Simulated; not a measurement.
Reactions of `O[B](Cl)[GaH2]`.

Isolated molecules relaxed with PBE0-D4/def2-TZVP; ΔE leaves out vibrations. CBS: MP2 limit from def2 TZ/QZ plus the TZ coupled-cluster correction, frozen cores. This one scheme is used for every species. Double bonds are as drawn, so ΔE can hold a change between cis and trans. Functionals use def2-TZVPP. No spin–orbit coupling; open shells (•) take unrestricted orbitals. For Ga outer-core shells are correlated without core-valence functions, which leaves a few kJ/mol of doubt a bond. Scalar relativity is left out up to krypton. One conformer a species, not always the lowest. Close contacts that the SMILES don't draw, and that count in the energies: Ga···O 2.21 Å in `OB[NH][GaH2]`.

```json
{"reaction": "`O[B](Cl)[GaH2]` + `CB[SiH2]N` → `N[SiH2]B(O)Cl` + `C[BH][GaH2]`", "CCSD(T)/CBS(def2) (kcal/mol)": "0.4"}
{"reaction": "`O[B](Cl)[GaH2]` + `NBO` → `OB[NH][GaH2]` + `OBCl`", "CCSD(T)/CBS(def2) (kcal/mol)": "?"}
{"reaction": "`O[B](Cl)[GaH2]` + `CO[SiH](C)O` → `C[SiH](O)[GaH2]` + `COB(O)Cl`", "CCSD(T)/CBS(def2) (kcal/mol)": "-4.9"}
{"reaction": "`O[B](Cl)[GaH2]` → `O[B]Cl`• + `[GaH2]`•", "CCSD(T)/CBS(def2) (kcal/mol)": "?"}
{"reaction": "`O[B](Cl)[GaH2]` + `O[SiH3]` → `OB(Cl)O[SiH3]` + `[GaH3]`", "CCSD(T)/CBS(def2) (kcal/mol)": "-31.9"}
{"reaction": "`O[B](Cl)[GaH2]` + H₂ → `Cl[BH][GaH2]` + H₂O", "CCSD(T)/CBS(def2) (kcal/mol)": "?"}
{"reaction": "`O[B](Cl)[GaH2]` + `C/C=N/C` → `C/N=[C](\\C)[GaH2]` + `OBCl`", "CCSD(T)/CBS(def2) (kcal/mol)": "3.8"}
{"reaction": "`O[B](Cl)[GaH2]` + `N=CB[SiH3]` → `[SiH3][BH][GaH2]` + `N=CB(O)Cl`", "CCSD(T)/CBS(def2) (kcal/mol)": "-5.5"}
{"reaction": "`O[B](Cl)[GaH2]` + `CC(=O)/C=C\\O` → `O/C=C/B(O)Cl` + `C[C](=O)[GaH2]`", "CCSD(T)/CBS(def2) (kcal/mol)": "2.0"}
{"reaction": "`O[B](Cl)[GaH2]` + `CSS` → `C[S][GaH2]` + `OB(S)Cl`", "CCSD(T)/CBS(def2) (kcal/mol)": "-48.2"}
```

Question: Fill in the missing values. (Best estimate.)

Answer: the program gave: `O[B](Cl)[GaH2]` + `NBO` → `OB[NH][GaH2]` + `OBCl`: -13.4 kcal/mol; `O[B](Cl)[GaH2]` → `O[B]Cl`• + `[GaH2]`•: +82.9 kcal/mol; `O[B](Cl)[GaH2]` + H₂ → `Cl[BH][GaH2]` + H₂O: +29.3 kcal/mol.

Largest T1 diagnostic: 0.017, for `C[C](=O)[GaH2]`.

Wall-clock times of runs on species here (2 to 13 atoms): PBE0-D4/def2-TZVPP single point (29 runs), 0.05 to 13 s each on 2 to 4 threads, plus one NVIDIA H100 GPU for 2 of the runs; CCSD(T)/def2-TZVPP single point (29 runs), 0.1 s to 12 min each on 2 to 4 threads, plus one NVIDIA H100 GPU for 5 of the runs; PBE0-D4/def2-TZVP relaxation (29 runs), 0.15 s to 2.5 min each on 2 to 4 threads, plus one NVIDIA H100 GPU for 3 of the runs; PBE0-D4/def2-TZVP vibrational analysis (23 runs), 0.15 s to 4.6 min each on 2 to 4 threads. They ran on various AMD EPYC, Arm Neoverse and Intel Xeon processors (where recorded). Some hosts and some GPUs were shared, and the program was a development build.
